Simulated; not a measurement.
Reaction (formal exchange of groups at a Ga–C bond): `C=CN[CH2][GaH2]` + SiH₄ → `[SiH3][GaH2]` + `C=CNC`

Gas-phase electronic energies from the program, PBE0-D4/def2-TZVP geometries. CCSD(T)/CBS adds triple-zeta CCSD(T) − MP2 to the extrapolated MP2 energy (def2 sets, frozen cores). This one scheme is used for every species. For Ga outer-core shells are correlated without core-valence functions, which leaves a few kJ/mol of doubt a bond. Scalar relativity is left out up to krypton. Each species was taken in one conformer, which may not be the lowest.

| species | CCSD(T)/CBS(def2) energy (Eh) |
| --- | --- |
| `C=CN[CH2][GaH2]` | -2097.57295 |
| SiH₄ | -291.46306 |
| `[SiH3][GaH2]` | -2215.99298 |
| `C=CNC` | -173.03872 |

(1) Work out ΔE.

Largest T1 diagnostic among the species: 0.015.

## Answers

(1) ΔE = (-2215.99298) + (-173.03872) − (-2097.57295) − (-291.46306) = 0.00431 Eh = +0.12 eV.

The D4 term adds +0.12 eV with B3LYP and +0.06 eV with PBE0; it sums over pairs of atoms, weighted by their polarisabilities, and B3LYP, whose exchange is more repulsive, gets the larger term. In def2-TZVPP, CCSD(T) changes the Hartree–Fock value by +0.43 eV (the triples alone add +0.09 eV) and MP2 changes it by +0.55 eV.

B3LYP here is the variant with VWN-RPA as its local correlation; programs differ in this.

Wall-clock times of runs on species here (5 to 13 atoms): PBE0-D4/def2-TZVPP single point (4 runs), 0.45 to 3 s each on 2 threads, plus one NVIDIA H100 GPU for one of the runs; PBE0-D4/def2-TZVP vibrational analysis (3 runs), 9 s to 2.2 min each on 2 threads. The processor was AMD EPYC 7R13 (where recorded). Some hosts and some GPUs were shared, so the times are rough. The program was a development build.
